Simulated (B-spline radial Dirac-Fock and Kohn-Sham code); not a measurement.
**Internal conversion coefficients of Rn at 52.8 keV**

Z = 86 (radon), transition energy 52.8 keV. Level of theory: a Dirac-Hartree-Slater potential of the neutral atom with a Latter tail (no hole, which puts coefficients of high multipoles low close above an edge), finite nucleus with surface currents; an atomic code on a B-spline grid. The K shell is not open to conversion at this energy. Subshells that would emit electrons below 1 keV are left out.

```tsv
subshell	electron energy (keV)	E1	E4	E5	M2	M5
L1	34.75	0.165	1690	24700	339	615000
L2	35.46	0.131	72300	1.20e+06	28.0	78300
L3	38.18	0.145	60400	1.02e+06	137	1.37e+07
M1	48.32	0.0387	711	13200	91.2	437000
M2	48.64	0.0277	28100	611000	8.55	52000
M3	49.26	0.0324	21000	415000	38.9	6.93e+06
M4	49.78	0.00405	11600	793000	0.659	155000
M5	49.91	0.00476	12500	742000	0.0410	2.31e+06
N1	51.70	0.0103	221	4400	25.0	147000
N2	51.87	0.00698	8110	187000	2.33	16900
N3	52.03	0.00811	5830	120000	10.3	2.09e+06
N4	52.23	0.00109	3460	246000	0.192	50000
N5	52.26	0.00127	3720	228000	0.0116	722000
N6	52.56	2.35e-05	6.35	3020	0.000204	1910
N7	52.56	2.84e-05	13.4	3920	9.33e-05	5930
total		0.584	234000	5.77e+06	691	2.80e+07
```

Problem. For a pure E1 transition, what fraction of decays emits a photon?

Solution. 1/(1 + α) = 0.631 with the total α = 0.584; the total includes the outer subshells that are not listed.

Values without a named source are computed, but for edge energies of neutral atoms, which are taken from tables.
